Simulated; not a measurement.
One change: `CC[O][SbH][SiH3]` becomes `CC[O][AlH][I]`.

PBE0-D4/def2-TZVP geometries, multiplicity 1. Each molecule was computed in one conformer, which needn't be the lowest.

Elements past krypton have def2 core potentials.  Spin–orbit coupling is left out; it splits and shifts lone-pair levels of the heavy atoms by tenths of an eV.

| property | `CC[O][SbH][SiH3]` |
| --- | --- |
| HOMO–LUMO gap (PBE/def2-TZVPP) / eV | 3.63 |
| HOMO–LUMO gap (B3LYP/def2-TZVPP) / eV | 5.20 |
| HOMO energy (PBE/def2-TZVPP) / eV | -5.65 |
| HOMO energy (PBE0/def2-TZVPP) / eV | -6.82 |
| LUMO energy (PBE/def2-TZVPP) / eV | -2.02 |
| size of the dipole moment (B3LYP/def2-TZVPP) / D | 1.06 |

(1) Give the same properties after the change, and the shifts. (Best estimate.)

Results:

(1) The calculation gave: 
```csv
property,`CC[O][AlH][I]`,shift
HOMO–LUMO gap (PBE/def2-TZVPP) / eV,4.86,1.23
HOMO–LUMO gap (B3LYP/def2-TZVPP) / eV,6.30,1.10
HOMO energy (PBE/def2-TZVPP) / eV,-6.63,-0.98
HOMO energy (PBE0/def2-TZVPP) / eV,-7.78,-0.96
LUMO energy (PBE/def2-TZVPP) / eV,-1.78,0.24
size of the dipole moment (B3LYP/def2-TZVPP) / D,1.06,0.00
```

With PBE0 the HOMO falls by 0.96 eV and the LUMO rises by 0.19 eV, so the gap widens by about 1.15 eV. PBE moves the HOMO by -0.98 eV and ωB97M-V by -1.03 eV. Dipoles are sizes alone; their direction can turn.

Positive LUMOs are unbound, so they and the gaps depend on the basis.

B3LYP here is the variant with VWN-RPA as its local correlation; programs differ in this.

Wall times of runs on species here (11 to 14 atoms): PBE0-D4/def2-TZVPP single point (2 runs), 2.6 to 4.5 s each on 2 to 4 threads, plus one NVIDIA H100 GPU for one of the runs; PBE0-D4/def2-TZVP relaxation (2 runs), 32 to 98 s each on 2 to 4 threads, plus one NVIDIA H100 GPU for one of the runs. They ran on AMD EPYC 7R13 or Arm Neoverse V1. The hosts and some GPUs were shared, and the program was a development build.
